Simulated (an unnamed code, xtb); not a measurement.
One start, two levels: C4H7 (intended: SMILES [CH]=C(C)C), every atom displaced at random, sigma 0.10 A.

```xyz
11

C     -1.5003    -0.1808     1.0955
C     -0.3756     0.0458     0.0662
C     -0.3529     1.0261    -0.9936
C      0.8509    -0.7843     0.2843
H     -1.8117    -0.8257     1.6563
H     -1.0020     1.6103    -0.8282
H      0.7143     1.6127    -0.6108
H     -0.1703     0.6013    -1.9614
H      0.7046    -1.6136     1.0381
H      1.1392    -1.3118    -0.6437
H      1.8036    -0.1801     0.8973
```
Charge 0, spin multiplicity 2.

With GFN2-xTB as run in xtb 6.7.1 the first stationary point (minimum) lies 387.1 kJ/mol below the start; the intended bonds are there; point group Cs.

Task: What does PBE-D3(BJ)/def2-TZVP, unrestricted in the unnamed code give from the same start?

Result: The same connectivity: the first stationary point (minimum) lies 384.5 kJ/mol below the start; the intended bonds are there; point group Cs.
Bond lengths (Å): C1–C2 1.317, C1–H5 1.087, C2–C3 1.509, C2–C4 1.517, C3–H6 1.096, C3–H7 1.102, C3–H8 1.102, C4–H9 1.097, C4–H10 1.102, C4–H11 1.102; angles (°): C2–C1–H5 137.7, C1–C2–C3 122.6, C1–C2–C4 121.7, C3–C2–C4 115.7, C2–C3–H6 111.6, C2–C3–H7 110.4, C2–C3–H8 110.4, H6–C3–H7 108.7, H6–C3–H8 108.7, H7–C3–H8 106.9, C2–C4–H9 112.1, C2–C4–H10 110.2, C2–C4–H11 110.2, H9–C4–H10 108.5 (the first ones only). GFN2-xTB: This xTB method has no spin polarisation; the multiplicity only sets the occupations.
PBE-D3(BJ): <S²> = 0.76. Bonds are judged by distance (1.2 times the sum of covalent radii, 1.32 for bridging hydrogen, 1.5 where pieces are held stiffly; atoms across a flat four-ring of two O, N, S or halogen bridges, and doubly bridged s-block atoms, are not joined).
